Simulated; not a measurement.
`C=C(C)[SiH3]` + `[SiH3]S` → `C=C(C)S[SiH3]` + SiH₄  (substitution at a C–Si bond)

Calculated with an electronic-structure code (gas phase, PBE0-D4/def2-TZVP geometries, no zero-point term in ΔE). CBS: MP2 limit from def2 TZ/QZ plus the TZ coupled-cluster correction, frozen cores. This one scheme is used for every species. Functionals use def2-TZVPP. B3LYP here is the variant with VWN-RPA as its local correlation; programs differ in this. One conformer a species, not always the lowest.

CCSD(T)/CBS gives +0.33 eV.

Question: Another level gave +0.33 eV. Which?
A. r2SCAN/def2-TZVPP
B. B3LYP/def2-TZVPP
C. HF/def2-TZVPP
D. PBE-D4/def2-TZVPP

Answer: A. r2SCAN 0.33, B3LYP 0.38, PBE-D4 0.29, HF/def2-TZVPP 0.43 eV.

Largest T1 diagnostic among the species: 0.011.

In def2-TZVPP, CCSD(T) changes the Hartree–Fock value by −0.10 eV (the triples alone add −0.03 eV) and MP2 changes it by −0.15 eV. The D4 term adds −0.07 eV with B3LYP and −0.04 eV with PBE0; it sums over pairs of atoms, weighted by their polarisabilities, and B3LYP, whose exchange is more repulsive, gets the larger term.

CCSD(T)/CBS has its own doubt, a few kJ/mol and more with outer-core shells, so smaller differences from it don't rank the levels.

Wall-clock times of runs on species here (5 to 13 atoms): PBE-D4/def2-TZVPP single point (4 runs), 0.6 to 3.6 s each; CCSD(T)/def2-TZVPP single point (4 runs), 1 s to 4.2 min each. They ran on 2 to 4 threads of Arm Neoverse V1 or Intel Xeon Platinum 8375C (where recorded). Some hosts were shared, so the times are rough. The program was a development build.
